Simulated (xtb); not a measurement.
The aim was a calculation of C5H5In (SMILES [In+].c1cc[cH-]c1), singlet, at a GFN2-xTB geometry (such geometries of metal compounds can be far from the true shape), atoms displaced at random by about 0.06 Å a coordinate with xtb 6.7.1 with GFN2-xTB.

The xtb input:
```
$ xtb mol.xyz --gfn 2 --chrg 0 --uhf 0 --ohess --alpb ethr --json

# file mol.xyz
11

In     0.66308723     0.04361641    -0.60213369
C     -0.47935060    -1.16234561     1.42545708
C     -1.41584458    -1.03627493     0.32019250
C     -1.75660399     0.40366415     0.24645536
C     -0.91627326     1.14354145     1.15945126
C     -0.17558458     0.07907472     1.87252066
H      0.00169434    -1.95820977     1.76296469
H     -1.99674652    -1.86071901    -0.15807651
H     -2.51068467     0.84444802    -0.32747232
H     -0.95695425     2.17358285     1.29236196
H      0.49690480     0.42226756     2.62375894
```

It wrote (shortened):

```
   ID    Z sym.   atoms
    1   49 In     1
    2    6 C      2-6
    3    1 H      7-11

           -------------------------------------------------
          |                Calculation Setup                |
           -------------------------------------------------

########################################################################
[ERROR] Program stopped due to fatal error
-2- Could not setup defaults
-1- solv_model_loadInternalParam: solvent: 'ethr' is not parametrized
########################################################################
```

Question: Find the mistake and give the fix.

Answer: The solvent name is misspelt. The program stops before any SCF cycle: `-1- solv_model_loadInternalParam: solvent: 'ethr' is not parametrized`. Mend: a solvent from the ALPB list, or none as in the mended run.
```diff
-$ xtb mol.xyz --gfn 2 --chrg 0 --uhf 0 --ohess --alpb ethr --json
+$ xtb mol.xyz --gfn 2 --chrg 0 --uhf 0 --ohess --json
```
The mended run converges to -14.47998 Eh.
